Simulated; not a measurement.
Reaction (ligand exchange at the Al–N bond): `[CH3][Al]([NH2])[SiH3]` + HBr → `[CH3][Al]([SiH3])[Br]` + NH₃

Isolated molecules relaxed with PBE0-D4/def2-TZVP; ΔE leaves out vibrations. CCSD(T)/CBS is the MP2 limit (def2-TZVPP, def2-QZVPP) plus CCSD(T) − MP2 in def2-TZVPP, frozen cores. This one scheme is used for every species. For Br outer-core shells are correlated without core-valence functions, which leaves a few kJ/mol of doubt a bond. Scalar relativity is left out up to krypton. Each species was taken in one conformer, which may not be the lowest.

```csv
species,MP2/def2-TZVPP energy (Eh)
`[CH3][Al]([NH2])[SiH3]`,-628.53125
HBr,-2573.28961
`[CH3][Al]([SiH3])[Br]`,-3145.39414
NH₃,-56.45581
```

(1) Work out ΔE.

Largest T1 diagnostic among the species: 0.012.

Results:

(1) ΔE = (-3145.39414) + (-56.45581) − (-628.53125) − (-2573.28961) = -0.02909 Eh = -76.4 kJ/mol. CCSD(T)/CBS gives -76.9 kJ/mol.

In def2-TZVPP, CCSD(T) changes the Hartree–Fock value by +12.3 kJ/mol (the triples alone add +0.7 kJ/mol) and MP2 changes it by +8.3 kJ/mol. From PBE to PBE0 (25 % exact exchange), in def2-TZVPP and without D4, ΔE moves by −4.9 kJ/mol.

Wall times of runs on species here (2 to 12 atoms): PBE0-D4/def2-TZVPP single point (4 runs), 0.46 to 3.5 s each; CCSD(T)/def2-TZVPP single point (4 runs), 0.89 s to 2.7 min each. They ran on 2 to 4 threads of AMD EPYC 7R13 or Arm Neoverse V1. The hosts were shared, so the times are rough. The program was a development build.
